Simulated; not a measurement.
Question: These are the eigenvalues of the occupied orbitals of an atom or ion with whole-number occupations (hartree). Method: scalar-relativistic Kohn-Sham, PBEsol, spin-polarised, spherical densities, point nucleus; computed with a radial shooting solver on a logarithmic mesh with Libxc functionals.

| orbital | eigenvalue |
|---|---|
| 1s up | -4607.502 |
| 1s down | -4607.497 |
| 2s up | -958.0077 |
| 2s down | -957.8327 |
| 2p up | -808.5896 |
| 2p down | -808.4367 |
| 3s up | -322.0247 |
| 3s down | -321.9233 |
| 3p up | -280.4555 |
| 3p down | -280.3429 |
| 3d up | -246.8444 |
| 3d down | -246.6877 |
| 4s up | -149.9751 |
| 4s down | -149.5286 |
| 4p up | -134.7612 |
| 4p down | -134.3222 |
| 4d up | -121.4084 |

Which element is it, and in what charge state? The configuration may be excited. Open shells, if any, are filled with parallel spins first.

Answer: Z = 94, plutonium, charge +55: Pu55+ in [Kr] 4d3. The list shows which subshells hold electrons but not how many an open one holds; the 1s level, -4607.5 hartree, gives Z - s = 96.0 by -(Z - s)^2/2, which with screening and relativity narrows Z to a few neighbours, and the depths of the outer levels then fix element, charge and occupations together.

Cost: the calculation behind this took 0.22 s on one thread (processor not recorded).
